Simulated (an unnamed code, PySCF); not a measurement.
Gas-phase reaction (SMILES): FC(F)(F)[Si](F)(F)F + O (H2O) → O[Si](F)(F)F [trifluoro(hydroxy)silane] + FC(F)F; water cleaves one Si-C bond, a model of a ligand-exchange step.

Structures are relaxed separately at B3LYP-D3(BJ)/def2-TZVP in the unnamed code, one conformer each, not searched for the lowest. Correlated levels leave the core frozen unless marked. Spin-orbit coupling is left out. No relativistic terms. CBS marks a two-point X^-3 extrapolation of the correlation energy; Hartree-Fock from the larger set. Thermal terms are rigid-rotor harmonic-oscillator values from B3LYP-D3(BJ) frequencies (unnamed code or PySCF) at 298.15 K and 1 atm. 1 Eh = 627.5095 kcal/mol.

| species | E, CCSD(T)/CBS(cc-pV(T+d)Z,cc-pV(Q+d)Z) (unnamed code) (Eh) | E, PBE/def2-TZVPD (unnamed code) (Eh) | H - E (Eh) |
|---|---|---|---|
| FC(F)(F)[Si](F)(F)F | -926.07308 | -926.41791 | 0.03268 |
| O (H2O) | -76.37426 | -76.38111 | 0.02495 |
| O[Si](F)(F)F | -664.49289 | -664.78549 | 0.03005 |
| FC(F)F | -338.01857 | -338.06898 | 0.02949 |

Question: Work out ΔE and ΔH at 298.15 K at the first level, then ΔH at the second.

Answer: 
1. ΔE = [(-664.49289) + (-338.01857)] - [(-926.07308) + (-76.37426)] = -0.06412 Eh = -40.2 kcal/mol at CCSD(T)/CBS(cc-pV(T+d)Z,cc-pV(Q+d)Z).
2. The terms H - E add up to 0.00191 Eh, so ΔH = (-0.06412 + (0.00191))×627.5095 = -39.0 kcal/mol.
3. At PBE/def2-TZVPD the same steps give ΔE = -34.8 and ΔH = -33.6 kcal/mol, a shift of +5.4 from the first level.
4. These values are not checked against measurement here, since the tables used lack a sound gas-phase enthalpy of formation for at least one species.
